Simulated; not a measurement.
CH₈AlBSi, SMILES `[BH2][AlH][CH2][SiH3]`. Charge 0, multiplicity 1. Geometry: relaxed with PBE0-D4/def2-TZVP. It is one conformer, not always the lowest.

```xyz
12

B     1.241   -2.342    0.289
Al    0.981   -0.514   -0.750
C    -0.739    0.424   -0.765
Si   -0.951    1.593    0.673
H     1.569   -2.392    1.443
H     1.079   -3.416   -0.222
H     2.199    0.162   -1.529
H    -1.568   -0.293   -0.736
H    -0.824    1.005   -1.691
H     0.168    2.577    0.715
H    -0.928    0.838    1.957
H    -2.227    2.358    0.615
```

Question: What is the dipole moment at B3LYP/def2-TZVPP? (An estimate is asked.)

Answer: the program gave: 1.04 D, with components (-0.55, -0.58, -0.66) D in this frame, pointing from negative to positive charge.

Question: And with PBE, r2SCAN, ωB97M-V? (Estimate.)

Answer: Computed: PBE 1.04 D, r2SCAN 1.07 D, ωB97M-V 1.06 D.

Question: Give the Mulliken charges with B3LYP, r2SCAN, ωB97M-V in def2-TZVPP. (Estimate.)

Answer: The calculation gave: 
| atom | B3LYP | r2SCAN | ωB97M-V |
| --- | --- | --- | --- |
| B1 | -0.09 | -0.07 | -0.20 |
| Al2 | 0.30 | 0.40 | 0.34 |
| C3 | -0.37 | -0.38 | -0.49 |
| Si4 | 0.23 | 0.25 | 0.15 |
| H5 | 0.05 | 0.01 | 0.09 |
| H6 | 0.05 | 0.01 | 0.08 |
| H7 | -0.14 | -0.16 | -0.11 |
| H8 | 0.10 | 0.08 | 0.13 |
| H9 | 0.10 | 0.09 | 0.12 |
| H10 | -0.07 | -0.08 | -0.03 |
| H11 | -0.07 | -0.08 | -0.03 |
| H12 | -0.07 | -0.08 | -0.03 |

B3LYP here is the variant with VWN-RPA as its local correlation; programs differ in this.

Wall-clock times of runs on this molecule (12 atoms): PBE0-D4/def2-TZVPP single point, 4.3 s; B97M-V/def2-TZVPP single point, 15 s; wB97M-V/def2-TZVPP single point, 18 s; PBE0-D4/def2-TZVP relaxation, 26 s; PBE0-D4/def2-TZVP vibrational analysis, 3.5 min. They ran on 2 threads of Arm Neoverse V2. The hosts were shared with other jobs. The program was a development build.
